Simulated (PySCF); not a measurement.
C3H5F2O2Si (doublet state).
Atom-mapped SMILES: `[F:1][CH:2]([F:3])[O:4]/[C:5]=[CH:6]\[O:7][SiH3:8]` (hydrogens: H9 on C2; H10 on C6; H11, H12, H13 on Si8)

Cartesian coordinates in Å at the GFN2-xTB level; atoms count from 1:
```
atom  x, y, z in Å
F1     3.5216    0.4241    0.1135
C2     2.2376    0.2372    0.4341
F3     2.0658    0.7410    1.6726
O4     1.9905   -1.1149    0.3999
C5     0.8152   -1.5580    0.8301
C6    -0.4018   -1.0511    0.8588
O7    -0.7510    0.0176    0.0858
Si8   -2.2113    0.6320   -0.3211
H9     1.6001    0.8136   -0.2604
H10   -1.1977   -1.5552    1.3845
H11   -2.9904    0.9120    0.8844
H12   -1.7469    1.8188   -1.0209
H13   -2.9361   -0.3167   -1.1652
```

The hyperfine couplings belong to this conformer and change with its torsions.

Computed with UKS B3LYP, pcH-1 on C F H O Si, non-relativistic, mean-field spin-orbit, GIAO (PySCF 2.14.0). Isolated species at its GFN2-xTB geometry (one conformer only). A GFN2-xTB geometry isn't a minimum of the functional, and hyperfine couplings can be far from their values at a DFT geometry. The frame is twisted about the C5–C6 bond at this geometry (dihedral O4–C5–C6–O7 = 17°); couplings at other torsion angles weren't computed. Stability of the SCF solution: not tested.

Principal values of hyperfine tensors in MHz (contact, dipolar and spin–orbit terms together), for some of the nuclei:

| atom | isotope | A1 | A2 | A3 |
| --- | --- | --- | --- | --- |
| C5 | 13C | 420.41 | 438.40 | 620.45 |
| C6 | 13C | 93.15 | 102.93 | 123.89 |
| O4 | 17O | -138.41 | -82.87 | -81.21 |
| O7 | 17O | -71.19 | -47.98 | -44.33 |
| C2 | 13C | 11.78 | 12.77 | 25.01 |
| H9 | 1H | 10.83 | 12.82 | 19.93 |
| F3 | 19F | -2.18 | 2.04 | 16.41 |
| F1 | 19F | -11.67 | -10.29 | 9.97 |

(1) Split each tensor into its isotropic and traceless parts, and turn a_iso into mT with g = 2.0026.

(2) What spin density at the nucleus of C5 lies behind its contact coupling (g_N = 1.40482)?

(3) H10 (1H, g_N = 5.58569) isn't in the table. Its spin density at the nucleus is 0.003951 bohr⁻³. What is its contact coupling?

(4) Which nucleus of the table has the largest anisotropic coupling, and what is its form?

(5) In a single crystal, with the field along each principal axis of the tensor of C6 in turn, what first-order splitting does this nucleus give (isotropic g, quadrupole terms neglected)?

## Answers

(1) a_iso is a third of the trace, T = A − a_iso, and a(mT) = a(MHz)/(g × 13.996). The tensors hold a spin–orbit part: the run splits a_iso into a_FC + a_SO, and T includes its anisotropic share.

| atom | a_iso (MHz) | a_FC | a_SO | a_iso (mT) | T1 | T2 | T3 |
| --- | --- | --- | --- | --- | --- | --- | --- |
| C5 | 493.09 | 493.15 | -0.07 | 17.592 | -72.68 | -54.69 | 127.37 |
| C6 | 106.66 | 106.66 | -0.01 | 3.805 | -13.51 | -3.73 | 17.23 |
| O4 | -100.83 | -100.84 | 0.01 | -3.597 | -37.58 | 17.96 | 19.62 |
| O7 | -54.50 | -54.50 | 0.01 | -1.944 | -16.69 | 6.52 | 10.17 |
| C2 | 16.52 | 16.52 | 0.00 | 0.589 | -4.74 | -3.75 | 8.49 |
| H9 | 14.52 | 14.53 | 0.00 | 0.518 | -3.70 | -1.71 | 5.40 |
| F3 | 5.42 | 5.35 | 0.07 | 0.194 | -7.61 | -3.38 | 10.99 |
| F1 | -3.99 | -4.01 | 0.02 | -0.142 | -7.68 | -6.29 | 13.97 |

(2) a_FC = (2μ0/3) gₑ μB g_N μN ρ(0)/(2S·h) = 800.24 MHz × g_N × ρ(0)/(2S), with ρ in bohr⁻³. With a_FC = 493.15 MHz and 2S = 1, ρ(0) = 0.4387 bohr⁻³.

(3) By the same relation, a_FC = 17.66 MHz. Its full tensor has the principal values 8.14, 14.54, 30.29 MHz.

(4) C5: -72.7, -54.7, 127.4 MHz (the dipolar term alone has -72.5, -54.8, 127.3), rhombic: the two smaller values differ by 14 % of the largest.

(5) 2 lines (I = 1/2), spaced by |A_i|/(g × 13.996): 3.32, 3.67, 4.42 mT along the axes of A1, A2 and A3.

On one thread of an Arm Neoverse N1 (shared host), this took 2.0 min (grids of density and orbitals included) and 0.93 GiB of memory at its peak.
